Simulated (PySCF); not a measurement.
# What settings do to a single point of [W(C4H4)(CO)]2+

The sound run of [W(C4H4)(CO)]2+ (triplet) uses PySCF 2.14.0, UKS BP86, W def2-SVP with ECP60, C def2-SVP, H def2-SVP, O def2-SVP; non-relativistic Hamiltonian with scalar-relativistic core potentials where named; density fitting; no spin-orbit coupling, grid (50, 194), threshold 1e-8 Eh and 55 cycles, at the relaxed geometry:

```xyz
11

W    -0.4300    0.4269   -0.1875
C     0.9872    0.4432    1.1835
C     0.0580    0.9716    2.2159
C    -0.9031   -0.0249    2.2389
C    -0.3676   -0.9579    1.2146
H     2.0709    0.1957    1.2518
H     0.1257    1.9286    2.7679
H    -1.8444   -0.1131    2.8146
H    -0.0795   -2.0301    1.2986
C     0.2852   -0.2962   -2.1010
O     0.7308   -0.7399   -3.0473
```

There W1 has a Mulliken charge of 1.06 e and the dipole about the centre of mass is 3.85 D. Each run below changes one thing and starts from free metal ions and neutral atoms unless it says otherwise; with 55 cycles, smearing, a level shift and second-order steps follow where DIIS fails, and their cycles count. Energy shifts count from the sound run.

| change | outcome | cycles | energy shift (eV) | largest force component (eV/Å) | charge on W1 (e) | dipole about the centre of mass (D) |
| --- | --- | --- | --- | --- | --- | --- |
| all coordinates × 0.94 | converged | 13 | 1.77 | 9.11 | 1.02 | 3.38 |
| start from a density of up to 30 smeared cycles (not counted) | converged | 11 | 0.0000 | 0.01 | 1.06 | 3.85 |
| charge changed by -3, spin kept, limit 63 cycles | refused | – | – | – | – | – |

How does the run with this change end: grid (99, 590)?

outcome converged, cycles 15, energy shift (eV) 0.0020, largest force component (eV/Å) 0.02, charge on W1 (e) 1.06, dipole about the centre of mass (D) 3.85.

Started from ions, an open shell can land on another state than the sound run's, and that then enters the shifts.

Forces carry noise of the integration grid, about 0.01 to 0.03 eV/Å.

On relaxing from the template, bonds within or between ligands changed, so the formula names the start rather than the bonding at the end. A frequency check found unstable modes (1, the lowest at -15 cm⁻¹), so the relaxed geometry is a saddle point, or these are noise. Open shells may have lower solutions than the one found.

Timing: 5 of the runs behind this (PySCF; inputs of 11 atoms) needed 6.2 s to 3 min of wall time each (median 20 s), on 4 threads of Arm Neoverse V2. The hosts were shared with other jobs.
